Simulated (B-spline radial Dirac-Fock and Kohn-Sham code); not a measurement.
## At⁵⁺: photoemission with 10100 eV photons

System: astatine as At⁵⁺ in the configuration [Xe] 4f14 5d10 6s2.

Level of theory: independent-particle photoionisation in a Dirac-Hartree-Slater potential with a Latter tail, all multipoles, thresholds from Dirac-Fock ΔSCF; a radial finite-basis atomic code. The asymmetry parameter β is from the dipole term alone. Kinetic energies are from the vacuum level.

The last column is dσ/dΩ = σ/(4π) · [1 + β P₂(cos θ)] at θ = 90° from the polarisation vector of linearly polarised light.

```csv
subshell,electrons,binding (eV),kinetic (eV),σ (kb),β,dσ/dΩ (kb/sr)
3s,2,4385.6,5714.4,4.66,1.89,0.0199
3p1/2,2,4067.0,6033.0,6.37,1.59,0.104
3p3/2,4,3481.9,6618.1,?,?,?
3d3/2,4,2969.2,7130.8,6.84,1.29,0.192
3d5/2,6,2848.2,7251.8,8.80,1.17,0.289
4s,2,1111.3,8988.7,1.34,1.90,0.00524
4p1/2,2,971.1,9128.9,1.60,1.63,0.0235
4p3/2,4,823.8,9276.2,2.70,1.75,0.0267
4d3/2,4,596.9,9503.1,1.45,1.31,0.0401
4d5/2,6,569.4,9530.6,1.86,1.15,0.0630
4f5/2,6,271.3,9828.7,0.186,0.76,0.00916
4f7/2,8,265.0,9835.0,0.225,0.73,0.0113
5s,2,263.7,9836.3,0.315,1.90,0.00122
5p1/2,2,211.5,9888.5,0.338,1.63,0.00492
5p3/2,4,181.7,9918.3,0.554,1.76,0.00533
5d3/2,4,104.5,9995.5,0.224,1.30,0.00621
5d5/2,6,100.5,9999.5,0.283,1.14,0.00969
6s,2,71.84,10028.2,0.0618,1.90,0.000238
```

Task: What are σ and β for 3p3/2?

Result: σ = 11.2 kb, the largest of all subshells and 23 % of the total, and β = 1.70, which gives dσ/dΩ = 0.132 kb/sr.

Run: 6.2 s of CPU time on 1 thread of Intel(R) Xeon(R) Platinum 8375C CPU @ 2.90GHz (shared host), peak memory 0.43 GiB.

Values without a named source are computed, but for edge energies of neutral atoms, which are taken from tables.
